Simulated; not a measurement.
S+, configuration [Ne] 3s2 3p3. All-electron calculation, Dirac Kohn-Sham, LDA (Slater exchange, Perdew-Wang correlation), spin-unpolarised, spherical densities, finite nucleus; open shells fill j = l - 1/2 first; Fermi nuclear charge, rms radius 3.2611 fm. Program: a radial shooting solver on a logarithmic mesh with Libxc functionals.

Normalised radial functions P(r) = r R(r) (large component), r in bohr:

r	2p1/2	2p3/2
0.005345	0.0041	0.0036
0.006124	0.0052	0.0047
0.007016	0.0067	0.0061
0.008039	0.0087	0.0079
0.00921	0.0112	0.0103
0.01055	0.0144	0.0134
0.01209	0.0185	0.0173
0.01374	0.0234	0.0221
0.01574	0.0301	0.0285
0.01803	0.0385	0.0367
0.02066	0.0493	0.0472
0.02367	0.0629	0.0605
0.02712	0.0800	0.0773
0.03107	0.1015	0.0984
0.03531	0.1264	0.1229
0.04046	0.1590	0.1550
0.04635	0.1990	0.1945
0.0531	0.2475	0.2424
0.06084	0.3058	0.3001
0.0697	0.3749	0.3686
0.07986	0.4556	0.4488
0.09076	0.5425	0.5352
0.104	0.6461	0.6383
0.1191	0.7600	0.7519
0.1365	0.8816	0.8733
0.1564	1.0069	0.9987
0.1792	1.1302	1.1223
0.2053	1.2444	1.2371
0.2333	1.3359	1.3296
0.2673	1.4078	1.4027
0.3062	1.4453	1.4417
0.3508	1.4416	1.4398
0.4019	1.3931	1.3930
0.4605	1.3000	1.3015
0.5276	1.1672	1.1702
0.5996	1.0143	1.0182
0.6869	0.8343	0.8389
0.787	0.6510	0.6556
0.9017	0.4789	0.4832
1.033	0.3299	0.3335
1.184	0.2110	0.2139
1.356	0.1242	0.1262
1.541	0.0692	0.0705
1.766	0.0335	0.0342
2.023	0.0144	0.0148
2.318	0.0054	0.0056
2.655	0.0017	0.0018
3.042	0.0005	0.0005
3.485	0.0001	0.0001
3.961	0.0000	0.0000
4.538	0.0000	0.0000
5.199	0.0000	0.0000
5.957	0.0000	0.0000
6.824	0.0000	0.0000
7.819	0.0000	0.0000
8.958	0.0000	0.0000
10.18	0.0000	0.0000
11.66	0.0000	0.0000
13.36	0.0000	0.0000
15.31	0.0000	0.0000

2p1/2: eigenvalue -169.04 eV, 0 radial nodes, <r> = 0.442 bohr, 90 % of the charge inside 0.737 bohr. 2p3/2: eigenvalue -167.77 eV, 0 radial nodes, <r> = 0.444 bohr, 90 % of the charge inside 0.740 bohr.

Timing: the run behind this took 0.07 s (wall time) on one thread (processor not recorded).
